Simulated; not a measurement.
Input:

Input:
```yaml
crystal:
  periodic: [false, false, false]
  atoms:
    - {symbol: Se, position_ang: [-0.00001182, 0.05762557, 0.00169855]}
    - {symbol: H, position_ang: [-1.06697200, -0.97993617, -0.02607717]}
    - {symbol: H, position_ang: [1.06737402, -0.97933327, -0.03167343]}
basis:
  gaussian:
    orbitals: def2-SVP
hamiltonian:
  xc: {name: PBE0}
total_charge: 1
magnetization: {spin_polarized: true, initial_magnetization: 1}
```

**Question.** Predict the final energy.

**Answer.** -2401.80845 Eh (PBE0/def2-SVP). The basis has 42 functions.
